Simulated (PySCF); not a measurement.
Intended: C$_{4}$H$_{12}$OSn, singlet, at a GFN2-xTB geometry (such geometries of metal compounds can be far from the true shape) (all electrons, no relativity), PySCF with CASSCF(2,3)/STO-3G.

The PySCF input:
```python
from pyscf import gto, scf, mcscf
import numpy

mol = gto.M(
    atom='''
Sn    0.000948    0.223267   -0.070930
O     0.392410   -0.046860    1.867875
C     1.756809   -0.768160   -0.956958
C     3.062573   -0.309514   -0.345856
C    -2.020895   -0.608572   -0.461675
C    -3.140442    0.193124    0.167242
H    -0.006200    1.948400   -0.261452
H    -0.210193    0.349950    2.492154
H     1.748028   -0.588912   -2.031079
H     1.613591   -1.835168   -0.790325
H     3.890925   -0.862569   -0.787575
H     3.226299    0.750544   -0.520891
H     3.062625   -0.481488    0.725705
H    -2.156592   -0.662217   -1.539031
H    -2.014133   -1.626376   -0.073765
H    -3.045255    0.217916    1.250421
H    -4.101975   -0.257001   -0.078557
H    -3.142055    1.217161   -0.198627
''',
    basis='sto-3g',
    charge=0,
    spin=0,
    verbose=4,
)

mf = scf.RHF(mol)
mf.kernel()
mc = mcscf.CASSCF(mf, 2, 3)
mc.fix_spin_(ss=0.0)
mc.kernel()
occ = numpy.linalg.eigvalsh(mc.fcisolver.make_rdm1(mc.ci, mc.ncas, mc.nelecas))[::-1]
ss = mc.fcisolver.spin_square(mc.ci, mc.ncas, mc.nelecas)[0]
print('natural occupations', occ.round(4), ' <S^2>', round(ss, 4))
```

Output, abridged:

```
******** <class 'pyscf.scf.hf.RHF'> ********
method = RHF
initial guess = minao
damping factor = 0
level_shift factor = 0
DIIS = <class 'pyscf.scf.diis.CDIIS'>
diis_start_cycle = 1
diis_space = 8
diis_damp = 0
SCF conv_tol = 1e-09
SCF conv_tol_grad = None
SCF max_cycles = 50
direct_scf = True
direct_scf_tol = 1e-13
Set gradient conv threshold to 3.16228e-05
Initial guess from minao.
init E= -6177.16921679996
  HOMO = -0.470665996538957  LUMO = -0.142670919816305  gap/eV = 8.92520
cycle= 1 E= -6193.59499099632  delta_E= -16.4  |g|= 0.635  |ddm|=  4.8
  HOMO = -0.0929133368439503  LUMO = 0.383397900226291  gap/eV = 12.96109
cycle= 2 E= -6193.77140258208  delta_E= -0.176  |g|= 0.148  |ddm|= 1.27
  HOMO = -0.2811015621604  LUMO = 0.362225629005555  gap/eV = 17.50582
cycle= 3 E= -6193.78041687903  delta_E= -0.00901  |g|= 0.0361  |ddm|= 0.277
  HOMO = -0.2886745117286  LUMO = 0.344689336056439  gap/eV = 17.23471
cycle= 4 E= -6193.7811724024  delta_E= -0.000756  |g|= 0.00811  |ddm|= 0.083
  HOMO = -0.289178911645565  LUMO = 0.345381225023267  gap/eV = 17.26726
cycle= 5 E= -6193.78121273399  delta_E= -4.03e-05  |g|= 0.00184  |ddm|= 0.0205
  HOMO = -0.2899231235406  LUMO = 0.345191726309746  gap/eV = 17.28236
cycle= 6 E= -6193.78121480196  delta_E= -2.07e-06  |g|= 0.000601  |ddm|= 0.00408
  HOMO = -0.290001870345353  LUMO = 0.345151800150367  gap/eV = 17.28341
cycle= 7 E= -6193.78121506926  delta_E= -2.67e-07  |g|= 8.82e-05  |ddm|= 0.0018
  HOMO = -0.290012723279143  LUMO = 0.345155982621457  gap/eV = 17.28382
cycle= 8 E= -6193.78121507611  delta_E= -6.85e-09  |g|= 2.83e-05  |ddm|= 0.000286
  HOMO = -0.290012108622689  LUMO = 0.345156418144182  gap/eV = 17.28382
cycle= 9 E= -6193.78121507676  delta_E= -6.53e-10  |g|= 8.75e-06  |ddm|= 8.46e-05
  HOMO = -0.290011785706954  LUMO = 0.345157957306757  gap/eV = 17.28385
Extra cycle  E= -6193.78121507683  delta_E= -7.28e-11  |g|= 4.23e-06  |ddm|= 2.26e-05
converged SCF energy = -6193.78121507683
Traceback (most recent call last):
  File "input.py", line 35, in <module>
  File "site-packages/pyscf/mcscf/mc1step.py", line 870, in kernel
  File "site-packages/pyscf/mcscf/casci.py", line 875, in check_sanity
  File "site-packages/pyscf/mcscf/casci.py", line 825, in ncore
AssertionError
```

### Question
Find the mistake and give the fix.

### Answer
The numbers of orbitals and electrons are swapped; PySCF takes orbitals first. The run stops with an error: `AssertionError`. Mend: CASSCF(mf, 3, 2).
```diff
 mf.kernel()
-mc = mcscf.CASSCF(mf, 2, 3)
+mc = mcscf.CASSCF(mf, 3, 2)
 mc.fix_spin_(ss=0.0)
```
The mended run converges to -6193.79604 Eh.
